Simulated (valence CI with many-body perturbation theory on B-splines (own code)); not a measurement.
**E1 line list for Th⁵⁹⁺**

Method: relativistic CI+MBPT: three valence electrons over a frozen Dirac-Fock core [Ar] 3d10, a basis of 11 s, 11 p, 10 d, 8 f, 5 g, 2 h functions for each j, with the one-electron correlation potential Σ1, the two-electron term Σ2, the three-electron term Σ3, Breit, model QED; selected CI, second order for the rest, scaled by the run's own slope (own B-spline code, finite nucleus).

No measured spectrum was set against this ion. As an estimate, large intervals hold to a few tenths of a per cent, small ones and those within an open d or f shell to about a per cent.

Lines 51 to 100 of 556 in falling wavelength, among levels below 1479.8 eV, chosen from the strongest by gf and those to the six lowest levels. Wavelengths and rates use the calculated energies. Electric multipoles are in the length gauge with retardation, E1 and E2 with the static RPA response of the core. Weak lines are less certain than strong ones. Lines between different terms over intervals too small for the method are left out, as are lines whose strength nearly cancels. The highest levels of a list are the least certain.

Levels are named by their leading jj configuration (3d3/2^4 stands for four electrons in 3d with j = 3/2), which in mixed levels can hold well under half, so a name can repeat and another be missing. Letters in brackets count levels of one name in rising energy.

```
λ vac (nm)                          Upper                          Lower   A (s⁻¹)  S (a.u.) with core polarisation  S without
     8.007  (4p1/2 4p3/2 4d5/2) J=7/2 [a]         (4s 4p3/2 4d5/2) J=9/2  7.45e+10                         1.51e-01   1.59e-01
     7.983     (4p1/2 4p3/2 4f7/2) J=11/2        (4s 4p3/2 4f7/2) J=11/2  4.53e+10                         1.36e-01   1.44e-01
     7.970  (4p1/2 4p3/2 4d5/2) J=5/2 [b]     (4s 4p3/2 4d5/2) J=7/2 [a]  4.28e+10                         6.42e-02   6.77e-02
     7.970          (4p1/2 4p3/2^2) J=3/2             (4s 4p3/2^2) J=5/2  7.75e+10                         7.75e-02   8.18e-02
     7.949          (4p1/2^2 4p3/2) J=3/2         (4s 4p1/2 4p3/2) J=5/2  1.07e+11                         1.06e-01   1.12e-01
     7.886          (4p1/2 4p3/2^2) J=5/2             (4s 4p3/2^2) J=5/2  4.86e+10                         7.05e-02   7.44e-02
     7.786      (4p1/2 4p3/2 4d5/2) J=9/2         (4s 4p3/2 4d5/2) J=9/2  4.75e+10                         1.11e-01   1.17e-01
     7.756  (4p1/2 4p3/2 4d3/2) J=5/2 [b]         (4s 4p3/2 4d3/2) J=7/2  8.21e+10                         1.13e-01   1.20e-01
     7.399          (4p1/2^2 4p3/2) J=3/2     (4s 4p1/2 4p3/2) J=3/2 [a]  2.75e+10                         2.20e-02   2.32e-02
     6.792     (4s 4p1/2 4d3/2) J=3/2 [a]     (4s 4p1/2 4p3/2) J=3/2 [b]  3.11e+10                         1.92e-02   2.02e-02
     6.411         (4s 4p1/2 4d3/2) J=5/2     (4s 4p1/2 4p3/2) J=3/2 [b]  6.33e+09                         4.94e-03   5.20e-03
     6.260     (4s 4p1/2 4d3/2) J=3/2 [a]         (4s 4p1/2 4p3/2) J=5/2  1.03e+10                         5.01e-03   5.26e-03
     6.008      (4p1/2 4d3/2 4d5/2) J=9/2      (4p1/2 4p3/2 4d5/2) J=9/2  6.91e+10                         7.40e-02   7.76e-02
     5.935         (4s 4p1/2 4d3/2) J=5/2         (4s 4p1/2 4p3/2) J=5/2  4.30e+10                         2.66e-02   2.79e-02
     5.914     (4s 4p1/2 4d3/2) J=3/2 [a]     (4s 4p1/2 4p3/2) J=3/2 [a]  1.14e+10                         4.66e-03   4.88e-03
     5.888         (4s 4p1/2 4d3/2) J=1/2     (4s 4p1/2 4p3/2) J=3/2 [b]  4.28e+09                         8.63e-04   8.99e-04
     5.808     (4s 4p1/2 4d3/2) J=3/2 [b]     (4s 4p1/2 4p3/2) J=3/2 [b]  1.16e+10                         4.50e-03   4.72e-03
     5.623         (4s 4p1/2 4d3/2) J=5/2     (4s 4p1/2 4p3/2) J=3/2 [a]  1.68e+09                         8.86e-04   9.24e-04
     5.620             (4s^2 4d3/2) J=3/2             (4s^2 4p3/2) J=3/2  2.10e+10                         7.38e-03   7.70e-03
     5.415     (4s 4p1/2 4d3/2) J=3/2 [b]         (4s 4p1/2 4p3/2) J=5/2  1.34e+09                         4.21e-04   4.35e-04
     5.280         (4s 4p3/2 4f7/2) J=3/2         (4s 4p3/2 4d5/2) J=1/2  1.63e+11                         4.72e-02   4.93e-02
     5.262     (4s 4p3/2 4f7/2) J=7/2 [a]     (4s 4p3/2 4d5/2) J=7/2 [a]  7.98e+10                         4.59e-02   4.79e-02
     5.237     (4s 4d3/2 4f7/2) J=7/2 [b]     (4s 4d3/2 4d5/2) J=5/2 [c]  1.07e+11                         6.08e-02   6.34e-02
     5.217         (4s 4p1/2 4d3/2) J=1/2     (4s 4p1/2 4p3/2) J=3/2 [a]  1.32e+10                         1.85e-03   1.94e-03
     5.207  (4p1/2 4p3/2 4f7/2) J=5/2 [b]  (4p1/2 4p3/2 4d5/2) J=3/2 [b]  1.07e+11                         4.48e-02   4.67e-02
     5.182         (4s 4d3/2 4f7/2) J=3/2         (4s 4d3/2 4d5/2) J=1/2  2.22e+11                         6.11e-02   6.38e-02
     5.166     (4s 4p3/2 4f7/2) J=5/2 [b]     (4s 4p3/2 4d5/2) J=3/2 [b]  1.08e+11                         4.41e-02   4.59e-02
     5.154     (4s 4p1/2 4d3/2) J=3/2 [b]     (4s 4p1/2 4p3/2) J=3/2 [a]  2.97e+10                         8.03e-03   8.39e-03
     5.151         (4s 4p1/2 4f7/2) J=5/2         (4s 4p1/2 4d5/2) J=3/2  3.68e+11                         1.49e-01   1.55e-01
     5.148     (4s 4d3/2 4f7/2) J=7/2 [b]     (4s 4d3/2 4d5/2) J=5/2 [b]  7.86e+10                         4.23e-02   4.41e-02
     5.143     (4s 4p1/2 4f7/2) J=7/2 [b]     (4s 4p1/2 4d5/2) J=5/2 [b]  2.89e+11                         1.55e-01   1.62e-01
     5.104     (4s 4p3/2 4f7/2) J=7/2 [a]     (4s 4p3/2 4d5/2) J=5/2 [a]  2.03e+11                         1.07e-01   1.11e-01
     5.080             (4s^2 4f7/2) J=7/2             (4s^2 4d5/2) J=5/2  3.69e+11                         1.91e-01   1.99e-01
     5.074     (4s 4p3/2 4f7/2) J=5/2 [a]     (4s 4p3/2 4d5/2) J=3/2 [a]  1.81e+11                         7.00e-02   7.31e-02
     5.073     (4s 4d3/2 4f7/2) J=7/2 [b]     (4s 4d3/2 4d5/2) J=7/2 [b]  8.11e+10                         4.18e-02   4.36e-02
     5.061          (4p1/2^2 4f7/2) J=7/2          (4p1/2^2 4d5/2) J=5/2  2.87e+11                         1.47e-01   1.53e-01
     5.058     (4s 4p1/2 4f7/2) J=7/2 [a]     (4s 4p1/2 4d5/2) J=5/2 [a]  3.40e+11                         1.74e-01   1.81e-01
     5.044         (4s 4p1/2 4f7/2) J=9/2         (4s 4p1/2 4d5/2) J=7/2  2.81e+11                         1.78e-01   1.86e-01
     5.042     (4s 4d3/2 4f7/2) J=5/2 [a]     (4s 4d3/2 4d5/2) J=3/2 [a]  2.75e+11                         1.04e-01   1.09e-01
     5.040     (4s 4d3/2 4f7/2) J=7/2 [a]     (4s 4d3/2 4d5/2) J=5/2 [a]  2.31e+11                         1.17e-01   1.22e-01
     5.038     (4s 4p3/2 4f7/2) J=7/2 [b]     (4s 4p3/2 4d5/2) J=7/2 [b]  7.37e+10                         3.72e-02   3.89e-02
     5.036  (4p1/2 4p3/2 4f7/2) J=7/2 [b]  (4p1/2 4p3/2 4d5/2) J=5/2 [a]  2.10e+11                         1.06e-01   1.10e-01
     5.030     (4s 4d3/2 4f7/2) J=9/2 [b]     (4s 4d3/2 4d5/2) J=7/2 [b]  2.36e+11                         1.49e-01   1.55e-01
     5.018     (4s 4d3/2 4f7/2) J=5/2 [b]     (4s 4p3/2 4f5/2) J=3/2 [a]  1.26e+11                         4.71e-02   4.92e-02
     5.018     (4s 4p3/2 4f7/2) J=9/2 [b]     (4s 4p3/2 4d5/2) J=7/2 [b]  2.00e+11                         1.25e-01   1.30e-01
     5.017  (4p1/2 4p3/2 4f7/2) J=5/2 [a]  (4p1/2 4p3/2 4d5/2) J=3/2 [a]  3.39e+11                         1.27e-01   1.32e-01
     4.989     (4s 4d3/2 4f7/2) J=9/2 [a]     (4s 4d3/2 4d5/2) J=7/2 [a]  2.51e+11                         1.54e-01   1.61e-01
     4.967        (4s 4d3/2 4f7/2) J=11/2         (4s 4d3/2 4d5/2) J=9/2  2.29e+11                         1.66e-01   1.74e-01
     4.960         (4s 4p3/2 4f7/2) J=3/2     (4s 4p3/2 4d5/2) J=3/2 [a]  2.42e+11                         5.82e-02   6.09e-02
     4.937     (4s 4p1/2 4d5/2) J=5/2 [a]     (4s 4p1/2 4p3/2) J=3/2 [b]  8.48e+09                         3.02e-03   3.16e-03
```

The run behind this took 1.9 min of wall time on one thread of AMD EPYC 7R43 (Zen 3). The host was shared with other jobs, which can slow a run.
